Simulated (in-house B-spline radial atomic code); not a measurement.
# KLI/ALDAx excitations of Sg6+

Method: KLI/ALDAx. Computed with an all-electron radial atomic-structure program (B-spline basis): linear response of the closed shell [Rn] 5f14 with the adiabatic LDA exchange kernel on the exchange-only KLI potential; scalar-relativistic (spin-free one-electron X2C), finite nucleus, no spin-orbit coupling, no double excitations, S, P, D and F terms only; shells from n = 4 respond. Only terms of natural parity with L up to 3 were computed.

Spin-orbit coupling is strong here, so these LS terms don't match observed levels.

Command:
```bash
python run_td.py task.json out
```
Settings (radii: box in bohr, nucleus in fm):
```
Z                        106
electrons                100
configuration            [Rn] 5f14
hamiltonian              x2c
method                   kli
box_radius               14.35
rms_radius               5.96664
intervals                100
```

Time taken, with all properties: 11 s on 1 thread of Intel(R) Xeon(R) Platinum 8259CL CPU @ 2.50GHz (Skylake/Cascade Lake), on a shared host.

The lowest states, in the order of their Tamm-Dancoff energies; the method's threshold (minus the highest occupied level) is 110.63 eV. Labels give the largest channel, * marks a mixed state, and oscillator strengths are full-response dipole values. Semilocal kernels can invert the small singlet-triplet splittings of Rydberg terms. Energies in eV:

| state | full response | Tamm-Dancoff | oscillator strength |
| --- | --- | --- | --- |
| 5f → 6d 3P | ? | ? | - |
| 5f → 6d 3F | ? | ? | - |
| 5f → 6d 1F | 35.54 | 35.56 | - |
| 5f → 6d 1P | 36.96 | 37.17 | 0.218 |
| 5f → 7s 3F | 39.67 | 39.67 | - |
| 5f → 7s 1F | 39.92 | 39.92 | - |
| 6p → 6d 3P | 42.64 | 42.70 | - |
| 6p → 6d 3F | 43.23 | 43.26 | - |
| 6p → 6d 1F | 45.25 | 45.31 | - |
| 6p → 7s 3P | 48.50 | 48.51 | - |
| 6p → 7s 1P* | 48.68 | 48.86 | 0.0656 |

Q: Where does 5f → 6d 3P lie?

A: At 34.27 eV in full response, 34.32 eV in Tamm-Dancoff.

Q: Where does 5f → 6d 3F lie?

A: At 34.79 eV in full response, 34.81 eV in Tamm-Dancoff.

Q: How large is the singlet-triplet splitting of 5f → 6d (F terms) in Tamm-Dancoff?

A: 0.75 eV, from the unrounded values.

Q: What polarisabilities and dispersion coefficient does the method give?

A: Dipole 2.879 bohr³, quadrupole 3.697 bohr⁵, C6 15.87 hartree·bohr⁶ for two such species.
